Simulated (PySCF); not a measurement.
PySCF input for C2H6F2Si, SMILES C[C@@H](F)[SiH2]F, B3LYP/def2-TZVP. Geometry optimised at ωB97X-D3(BJ)/def2-SVP. The structure was generated by enumeration; whether it is a known compound was not checked. Other conformers were not sampled.

```python
import numpy as np
from pyscf import gto, scf, dft, lo
from pyscf.data import radii
from pyscf.prop.polarizability import rks as pol

mol = gto.M(
    atom='''
    C    -1.97409013    0.49368435    0.52698239
    C    -0.80623146    0.09773205   -0.36110348
    F    -0.43842954    1.19229655   -1.15282793
    Si    0.72232740   -0.41821324    0.62619385
    F     1.86891767   -0.97033800   -0.38966037
    H    -2.32798631   -0.37118136    1.11037636
    H    -2.81014821    0.86332358   -0.08648335
    H    -1.68674889    1.29366064    1.22827882
    H    -1.11241627   -0.71516412   -1.04533750
    H     1.26187826    0.75985411    1.35226937
    H     0.37037427   -1.52163301    1.56130362
    ''',
    basis='def2-TZVP',
    charge=0,
    spin=0,
    max_memory=1600,
    verbose=4,
)
mf = dft.RKS(mol, xc='b3lyp').density_fit(auxbasis='def2-universal-jkfit')
mf.grids.level = 3
mf.conv_tol = 1e-10
mf.max_cycle = 100
mf.kernel()
mf.analyze()

# [left out here: the lines that compute and print the populations, bond orders and multipoles]
```

Log of the run:

```
PySCF version 2.14.0

[INPUT] verbose = 4
[INPUT] num. atoms = 11
[INPUT] num. electrons = 50
[INPUT] charge = 0
[INPUT] spin (= nelec alpha-beta = 2S) = 0
[INPUT] symmetry False subgroup None
[INPUT] Mole.unit = angstrom
[INPUT] Symbol           X                Y                Z      unit          X                Y                Z       unit  Magmom
[INPUT]  1 C     -1.974090130000   0.493684350000   0.526982390000 AA   -3.730489690907   0.932928213484   0.995852389569 Bohr   0.0
[INPUT]  2 C     -0.806231460000   0.097732050000  -0.361103480000 AA   -1.523556652408   0.184686808092  -0.682386679827 Bohr   0.0
[INPUT]  3 F     -0.438429540000   1.192296550000  -1.152827930000 AA   -0.828511755519   2.253113938764  -2.178529056449 Bohr   0.0
[INPUT]  4 Si     0.722327400000  -0.418213240000   0.626193850000 AA    1.365000958269  -0.790308485267   1.183334877387 Bohr   0.0
[INPUT]  5 F      1.868917670000  -0.970338000000  -0.389660370000 AA    3.531742545660  -1.833673068258  -0.736351380897 Bohr   0.0
[INPUT]  6 H     -2.327986310000  -0.371181360000   1.110376360000 AA   -4.399256547637  -0.701431112944   2.098307215591 Bohr   0.0
[INPUT]  7 H     -2.810148210000   0.863323580000  -0.086483350000 AA   -5.310410486337   1.631445123079  -0.163429845835 Bohr   0.0
[INPUT]  8 H     -1.686748890000   1.293660640000   1.228278820000 AA   -3.187493443014   2.444664307730   2.321110574404 Bohr   0.0
[INPUT]  9 H     -1.112416270000  -0.715164120000  -1.045337500000 AA   -2.102162086810  -1.351464320916  -1.975401582738 Bohr   0.0
[INPUT] 10 H      1.261878260000   0.759854110000   1.352269370000 AA    2.384604313943   1.435916162525   2.555418755938 Bohr   0.0
[INPUT] 11 H      0.370374270000  -1.521633010000   1.561303620000 AA    0.699905933886  -2.875469650998   2.950436239092 Bohr   0.0

nuclear repulsion = 242.635925963126
number of shells = 81
number of NR pGTOs = 295
number of NR cGTOs = 197
basis = def2-TZVP
ecp = {}


[settings echo left out]
[...]
MO #148 energy= 3.46385005330104   occ= 0
MO #149 energy= 3.54021836139259   occ= 0
MO #150 energy= 3.6505088731044    occ= 0
MO #151 energy= 3.67574296712036   occ= 0
MO #152 energy= 3.71457667366904   occ= 0
MO #153 energy= 3.75941170526575   occ= 0
MO #154 energy= 3.83559136037849   occ= 0
MO #155 energy= 3.89675741280762   occ= 0
MO #156 energy= 3.91551762019212   occ= 0
MO #157 energy= 3.9733417218911    occ= 0
MO #158 energy= 4.00682329530378   occ= 0
MO #159 energy= 4.03632094326417   occ= 0
MO #160 energy= 4.23154518167668   occ= 0
MO #161 energy= 4.34050364388048   occ= 0
MO #162 energy= 4.36155818443535   occ= 0
MO #163 energy= 4.45447786847773   occ= 0
MO #164 energy= 4.7401258272951    occ= 0
MO #165 energy= 5.24938444705657   occ= 0
MO #166 energy= 6.12130315215647   occ= 0
MO #167 energy= 6.2149676664901    occ= 0
MO #168 energy= 6.38815886466315   occ= 0
MO #169 energy= 6.86578991504618   occ= 0
MO #170 energy= 6.86680172202751   occ= 0
MO #171 energy= 6.87983600624504   occ= 0
MO #172 energy= 6.88181803928561   occ= 0
MO #173 energy= 6.88463924762916   occ= 0
MO #174 energy= 6.88651753138889   occ= 0
MO #175 energy= 6.91183905930888   occ= 0
MO #176 energy= 6.93456589864713   occ= 0
MO #177 energy= 6.95552321361495   occ= 0
MO #178 energy= 6.97072291908476   occ= 0
MO #179 energy= 7.15788939273475   occ= 0
MO #180 energy= 7.19599388879986   occ= 0
MO #181 energy= 7.21171223889865   occ= 0
MO #182 energy= 7.2481475383946    occ= 0
MO #183 energy= 8.30667092691695   occ= 0
MO #184 energy= 8.313083914825     occ= 0
MO #185 energy= 8.35122633682003   occ= 0
MO #186 energy= 8.36894188399207   occ= 0
MO #187 energy= 8.54793261454594   occ= 0
MO #188 energy= 8.57113880196894   occ= 0
MO #189 energy= 8.72552407794474   occ= 0
MO #190 energy= 8.75669023025195   occ= 0
MO #191 energy= 8.78796754651668   occ= 0
MO #192 energy= 8.99667967431435   occ= 0
MO #193 energy= 11.3281201363577   occ= 0
MO #194 energy= 22.1879192415196   occ= 0
MO #195 energy= 22.2811307137905   occ= 0
MO #196 energy= 56.862075556249    occ= 0
MO #197 energy= 57.1652187795028   occ= 0
 ** Mulliken pop on meta-lowdin orthogonal AOs  **
 ** Mulliken pop  **
pop of  0 C 1s            1.99988
pop of  0 C 2s            1.03069
pop of  0 C 3s            0.00224
pop of  0 C 4s            0.00085
pop of  0 C 5s            0.00002
pop of  0 C 2px           1.06573
pop of  0 C 2py           1.11967
pop of  0 C 2pz           1.09544
pop of  0 C 3px           0.00265
pop of  0 C 3py           0.00308
pop of  0 C 3pz           0.00288
pop of  0 C 4px           0.00054
pop of  0 C 4py           0.00021
pop of  0 C 4pz           0.00043
pop of  0 C 3dxy          0.00075
pop of  0 C 3dyz          0.00159
pop of  0 C 3dz^2         0.00012
pop of  0 C 3dxz          0.00131
pop of  0 C 3dx2-y2       0.00112
pop of  0 C 4dxy          0.00025
pop of  0 C 4dyz          0.00032
pop of  0 C 4dz^2         0.00010
pop of  0 C 4dxz          0.00030
pop of  0 C 4dx2-y2       0.00017
pop of  0 C 4f-3          0.00008
pop of  0 C 4f-2          0.00099
pop of  0 C 4f-1          0.00006
pop of  0 C 4f+0          0.00009
pop of  0 C 4f+1          0.00004
pop of  0 C 4f+2          0.00112
pop of  0 C 4f+3          0.00004
pop of  1 C 1s            1.99990
pop of  1 C 2s            1.03504
pop of  1 C 3s            0.00338
pop of  1 C 4s            0.00201
pop of  1 C 5s            0.00022
pop of  1 C 2px           1.11957
pop of  1 C 2py           0.84501
pop of  1 C 2pz           0.98954
pop of  1 C 3px           0.00279
pop of  1 C 3py           0.00500
pop of  1 C 3pz           0.00515
pop of  1 C 4px           0.00106
pop of  1 C 4py           0.00067
pop of  1 C 4pz           0.00056
pop of  1 C 3dxy          0.00265
pop of  1 C 3dyz          0.00236
pop of  1 C 3dz^2         0.00250
pop of  1 C 3dxz          0.00366
pop of  1 C 3dx2-y2       0.00258
pop of  1 C 4dxy          0.00028
pop of  1 C 4dyz          0.00050
pop of  1 C 4dz^2         0.00035
pop of  1 C 4dxz          0.00035
pop of  1 C 4dx2-y2       0.00028
pop of  1 C 4f-3          0.00012
pop of  1 C 4f-2          0.00074
pop of  1 C 4f-1          0.00012
pop of  1 C 4f+0          0.00005
pop of  1 C 4f+1          0.00010
pop of  1 C 4f+2          0.00120
pop of  1 C 4f+3          0.00011
pop of  2 F 1s            1.99996
pop of  2 F 2s            1.85485
pop of  2 F 3s            0.00401
pop of  2 F 4s            0.00042
pop of  2 F 5s            0.00002
pop of  2 F 2px           1.93706
pop of  2 F 2py           1.69392
pop of  2 F 2pz           1.82827
pop of  2 F 3px           0.00414
pop of  2 F 3py           0.00202
pop of  2 F 3pz           0.00265
pop of  2 F 4px           0.00014
pop of  2 F 4py           0.00013
pop of  2 F 4pz           0.00010
pop of  2 F 3dxy          0.00092
pop of  2 F 3dyz          0.00215
pop of  2 F 3dz^2         0.00069
pop of  2 F 3dxz          0.00054
pop of  2 F 3dx2-y2       0.00103
pop of  2 F 4dxy          0.00008
pop of  2 F 4dyz          0.00021
pop of  2 F 4dz^2         0.00007
pop of  2 F 4dxz          0.00005
pop of  2 F 4dx2-y2       0.00009
pop of  2 F 4f-3          0.00002
pop of  2 F 4f-2          0.00005
pop of  2 F 4f-1          0.00005
pop of  2 F 4f+0          0.00003
pop of  2 F 4f+1          0.00001
pop of  2 F 4f+2          0.00006
pop of  2 F 4f+3          0.00003
pop of  3 Si 1s           1.99999
pop of  3 Si 2s           1.99964
pop of  3 Si 3s           1.00686
pop of  3 Si 4s           0.00645
pop of  3 Si 5s           0.00038
pop of  3 Si 2px          1.99985
pop of  3 Si 2py          1.99986
pop of  3 Si 2pz          1.99985
pop of  3 Si 3px          0.54523
pop of  3 Si 3py          0.76846
pop of  3 Si 3pz          0.60411
pop of  3 Si 4px          0.01119
pop of  3 Si 4py          0.01328
pop of  3 Si 4pz          0.01263
pop of  3 Si 5px          0.00176
pop of  3 Si 5py          0.00078
pop of  3 Si 5pz          0.00129
pop of  3 Si 6px          0.00014
pop of  3 Si 6py          0.00009
pop of  3 Si 6pz          0.00012
pop of  3 Si 3dxy         0.00728
pop of  3 Si 3dyz         0.01208
pop of  3 Si 3dz^2        0.00677
pop of  3 Si 3dxz         0.00822
pop of  3 Si 3dx2-y2      0.00937
pop of  3 Si 4dxy         0.00245
pop of  3 Si 4dyz         0.00332
pop of  3 Si 4dz^2        0.00109
pop of  3 Si 4dxz         0.00337
pop of  3 Si 4dx2-y2      0.00234
pop of  3 Si 4f-3         0.00038
pop of  3 Si 4f-2         0.00103
pop of  3 Si 4f-1         0.00036
pop of  3 Si 4f+0         0.00017
pop of  3 Si 4f+1         0.00053
pop of  3 Si 4f+2         0.00126
pop of  3 Si 4f+3         0.00034
pop of  4 F 1s            1.99996
pop of  4 F 2s            1.84535
pop of  4 F 3s            0.00139
pop of  4 F 4s            0.00050
pop of  4 F 5s            0.00004
pop of  4 F 2px           1.85629
pop of  4 F 2py           1.91522
pop of  4 F 2pz           1.86962
pop of  4 F 3px           0.00159
pop of  4 F 3py           0.00254
pop of  4 F 3pz           0.00176
pop of  4 F 4px           0.00056
pop of  4 F 4py           0.00023
pop of  4 F 4pz           0.00051
pop of  4 F 3dxy          0.00146
pop of  4 F 3dyz          0.00115
pop of  4 F 3dz^2         0.00131
pop of  4 F 3dxz          0.00279
pop of  4 F 3dx2-y2       0.00132
pop of  4 F 4dxy          0.00025
pop of  4 F 4dyz          0.00019
pop of  4 F 4dz^2         0.00020
pop of  4 F 4dxz          0.00049
pop of  4 F 4dx2-y2       0.00022
pop of  4 F 4f-3          0.00003
pop of  4 F 4f-2          0.00007
pop of  4 F 4f-1          0.00002
pop of  4 F 4f+0          0.00003
pop of  4 F 4f+1          0.00006
pop of  4 F 4f+2          0.00006
pop of  4 F 4f+3          0.00002
pop of  5 H 1s            0.87398
pop of  5 H 2s            0.00374
pop of  5 H 3s            0.00240
pop of  5 H 2px           0.00018
pop of  5 H 2py           0.00040
pop of  5 H 2pz           0.00026
pop of  6 H 1s            0.86907
pop of  6 H 2s            0.00472
pop of  6 H 3s            0.00263
pop of  6 H 2px           0.00039
pop of  6 H 2py           0.00011
pop of  6 H 2pz           0.00021
pop of  7 H 1s            0.87982
pop of  7 H 2s            0.00421
pop of  7 H 3s            0.00251
pop of  7 H 2px           0.00004
pop of  7 H 2py           0.00045
pop of  7 H 2pz           0.00028
pop of  8 H 1s            0.87780
pop of  8 H 2s            0.00485
pop of  8 H 3s            0.00280
pop of  8 H 2px           0.00017
pop of  8 H 2py           0.00044
pop of  8 H 2pz           0.00065
pop of  9 H 1s            1.10339
pop of  9 H 2s            0.00388
pop of  9 H 3s            0.00083
pop of  9 H 2px           0.00092
pop of  9 H 2py           0.00302
pop of  9 H 2pz           0.00096
pop of  10 H 1s           1.11363
pop of  10 H 2s           0.00343
pop of  10 H 3s           0.00104
pop of  10 H 2px          0.00027
pop of  10 H 2py          0.00293
pop of  10 H 2pz          0.00173
 [note: PySCF takes these on meta-Lowdin orbitals]
 ** Mulliken atomic charges  **
charge of    0C =     -0.33273
charge of    1C =     -0.02783
charge of    2F =     -0.33376
charge of    3Si =      0.96770
charge of    4F =     -0.50524
charge of    5H =      0.11904
charge of    6H =      0.12288
charge of    7H =      0.11269
charge of    8H =      0.11330
charge of    9H =     -0.11302
charge of   10H =     -0.12303
Dipole moment(X, Y, Z, Debye): -1.96221, -0.65845,  1.65286
Mulliken charges [-0.3458  0.0598 -0.2517  0.5579 -0.338   0.1168  0.1258  0.1197  0.0815
 -0.057  -0.069 ] spin [0. 0. 0. 0. 0. 0. 0. 0. 0. 0. 0.]
lowdin charges [-0.3055 -0.458   0.0833  0.2687 -0.0237  0.1311  0.1267  0.1255  0.1366
 -0.0406 -0.0441] spin [0. 0. 0. 0. 0. 0. 0. 0. 0. 0. 0.]
meta_lowdin charges [-0.3327 -0.0278 -0.3338  0.9677 -0.5052  0.119   0.1229  0.1127  0.1133
 -0.113  -0.123 ] spin [0. 0. 0. 0. 0. 0. 0. 0. 0. 0. 0.]
IAO charges [-0.4184 -0.104  -0.3406  1.1265 -0.5381  0.1473  0.1528  0.1419  0.1425
 -0.1485 -0.1613] spin [0. 0. 0. 0. 0. 0. 0. 0. 0. 0. 0.]
bond order C1-C2: Mayer 0.949, Wiberg (Lowdin) 1.305
bond order C1-F3: Mayer -0.012, Wiberg (Lowdin) 0.109
bond order C2-F3: Mayer 0.944, Wiberg (Lowdin) 1.581
bond order C1-Si4: Mayer 0.026, Wiberg (Lowdin) 0.163
bond order C2-Si4: Mayer 0.959, Wiberg (Lowdin) 1.066
bond order F3-Si4: Mayer 0.030, Wiberg (Lowdin) 0.129
bond order Si4-F5: Mayer 1.055, Wiberg (Lowdin) 1.691
bond order C1-H6: Mayer 0.956, Wiberg (Lowdin) 0.893
bond order C1-H7: Mayer 0.960, Wiberg (Lowdin) 0.896
bond order C1-H8: Mayer 0.967, Wiberg (Lowdin) 0.900
bond order C2-H9: Mayer 0.938, Wiberg (Lowdin) 0.840
bond order Si4-H10: Mayer 0.938, Wiberg (Lowdin) 0.934
bond order Si4-H11: Mayer 0.925, Wiberg (Lowdin) 0.931
dipole / D [-1.9622 -0.6584  1.6529] traceless quadrupole (Buckingham) / D A [[ 0.917   2.8101  1.559 ]
 [ 2.8101 -1.2013  2.2237]
 [ 1.559   2.2237  0.2844]]
ESP charges [-0.5215  0.2355 -0.2548  0.4595 -0.27    0.1329  0.1651  0.1489  0.0609
 -0.0645 -0.092 ]
Isotropic polarizability 49.9852194967
Polarizability anisotropy 5.81184531749
```

The calculation finished and met its thresholds.
